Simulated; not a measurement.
Reactions of ClFH4O2Si2, SMILES `O[SiH](F)O[SiH2]Cl`.

Program: an electronic-structure code. Geometries: PBE0-D4/def2-TZVP. ΔE: electronic, gas phase. CCSD(T)/CBS is the MP2 limit (def2-TZVPP, def2-QZVPP) plus CCSD(T) − MP2 in def2-TZVPP, frozen cores. This one scheme is used for every species. Double bonds are as drawn, so ΔE can hold a change between cis and trans. DFT in def2-TZVPP. Elements past krypton have def2 core potentials. For Br, Ge, Sn outer-core shells are correlated without core-valence functions, which leaves a few kJ/mol of doubt a bond. Scalar relativity is left out up to krypton. Each species was taken in one conformer, which may not be the lowest. Close contacts that the SMILES don't draw, and that count in the energies: Cl···B 2.28 Å in `B[SiH2][SiH2]Cl`.

```
                                                                                   reaction  CCSD/CBS(def2) (kJ/mol)  PBE-D4 (kJ/mol)  B2PLYP (kJ/mol)  r2SCAN-D4 (kJ/mol)
                    `O[SiH](F)O[SiH2]Cl` + `[F][SnH3]` → `O[SiH](F)F` + `Cl[SiH2][O][SnH3]`                      -14               -5              -11                  -7
`O[SiH](F)O[SiH2]Cl` + `[Cl][GeH2][SiH2]Br` → `O[SiH](F)[SiH2]Br` + `Cl[SiH2][O][GeH2][Cl]`                      117              102              113                 112
`O[SiH](F)O[SiH2]Cl` + `O[SiH2]/C=C\[SiH2]O` → `O[SiH2]/C=C\[SiH](O)F` + `O[SiH2]O[SiH2]Cl`                        3                3                3                   3
              `O[SiH](F)O[SiH2]Cl` + `O=C=N[SiH2]F` → `O=C=N[SiH2]Cl` + `O[SiH](F)O[SiH2]F`                        1                3                0                   2
                        `O[SiH](F)O[SiH2]Cl` + `CC(C)BO` → `OB[SiH](O)F` + `CC(C)O[SiH2]Cl`                      235              209              229                 229
                      `O[SiH](F)O[SiH2]Cl` + `B[SiH2]C` → `B[SiH2][SiH2]Cl` + `CO[SiH](O)F`                      227              174              220                 205
                              `O[SiH](F)O[SiH2]Cl` + `BNC` → `BN(C)[SiH2]Cl` + `O[SiH](O)F`                       74               69               76                  75
                              `O[SiH](F)O[SiH2]Cl` + `BCCN` → `BC[SiH](O)F` + `NCO[SiH2]Cl`                      134              107              125                 119
                                `O[SiH](F)O[SiH2]Cl` + CH₃NH₂ → `CN[SiH2]Cl` + `O[SiH](O)F`                       55               45               53                  52
                        `O[SiH](F)O[SiH2]Cl` + `FC1CCO1` → `O[SiH](F)O[SiH2]F` + `ClC1CCO1`                      -40              -30              -40                 -33
```

Give the CCSD(T)/CBS values in the same order. (Best estimate.)

Computed: -15, 114, 3, 1, 232, 218, 72, 130, 54, -40 kJ/mol.

Largest T1 diagnostic: 0.015, for `O=C=N[SiH2]F`.

Wall-clock times of runs on species here (5 to 15 atoms): PBE-D4/def2-TZVPP single point (29 runs), 0.9 to 17 s each on 2 to 4 threads, plus one NVIDIA H100 GPU for 3 of the runs; PBE0-D4/def2-TZVPP single point (29 runs), 0.85 to 51 s each on 2 to 4 threads, plus one NVIDIA H100 GPU for 3 of the runs; CCSD(T)/def2-QZVPP single point (2 runs), 5.5 to 16 s each on one NVIDIA H100 GPU, with 2 threads; MP2/def2-QZVPP single point (27 runs), 3.6 to 40 s each on 2 to 4 threads, plus one NVIDIA H100 GPU for 3 of the runs; CCSD(T)/def2-TZVPP single point (29 runs), 2.9 s to 7.2 min each on 2 to 4 threads, plus one NVIDIA H100 GPU for 5 of the runs; PBE0-D4/def2-TZVP vibrational analysis (24 runs), 22 s to 3.5 min each on 2 to 4 threads. They ran on various AMD EPYC, Arm Neoverse and Intel Xeon processors (where recorded). Some hosts and some GPUs were shared, so the times are rough. The program was a development build.
